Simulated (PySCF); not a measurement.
**Bond curve of At2**

Set-up: At cc-pVTZ-PP with ECP60; scalar-relativistic core potentials (PySCF 2.14). Energies in eV from At + At in their ground configurations at the same level. All curves are PBE0. state 1: ¹Σg⁺ (singlet), closed shell; state 2: ³Πu (triplet), unpaired electrons σ ↑, π ↑, a second solution, started from another occupation; state 3: Ms = 0 determinant of mixed spin (⟨S²⟩ near 1.0), unpaired electrons σ ↑, π ↓, a second solution, started from another occupation.

```tsv
R (Å)	state 1	state 2	state 3
2.453	-0.526	2.1247	2.3178
2.567	-1.279	0.9724	1.1673
2.681	-1.670	0.2185	0.4140
2.766	-1.798	-0.1571	0.0384
2.852	-1.826	-0.4125	-0.2171
2.938	-1.782	-0.5755	-0.3806
3.052	-1.647	-0.6872	-0.4931
3.194	-1.403	-0.7110	-0.5182
3.365	-1.062	-0.6372	-0.4462
3.594	-0.600	-0.4563	-0.2679
```

Q: Put a parabola through the three lowest points of the state 1 curve and estimate Re, k and ωe (reduced mass 105.0 u; 1 eV/Å² = 0.16022 mdyn/Å; ωe = 1302.8·√(k/μ) cm⁻¹).

A: Through R = 2.766, 2.852, 2.938 Å the second-order coefficient is 4.87 eV/Å², so Re ≈ 2.842 Å, k ≈ 1.56 mdyn/Å and ωe ≈ 159 cm⁻¹. A polynomial fit of higher order to the unrounded PBE0 energies gives Re = 2.838 Å, k = 1.66 mdyn/Å, ωe = 164 cm⁻¹; anharmonicity and rounding make the difference.

The higher-order fit for each curve: state 1: Re = 2.838 Å, ωe = 164 cm⁻¹, De = 1.83 eV; state 2: Re = 3.155 Å, ωe = 108 cm⁻¹, minimum 0.71 eV below the ground-state fragments; state 3: Re = 3.157 Å, ωe = 107 cm⁻¹, minimum 0.52 eV below the ground-state fragments.

Spin–orbit coupling is left out, which matters for elements this heavy, above all for dissociation energies.
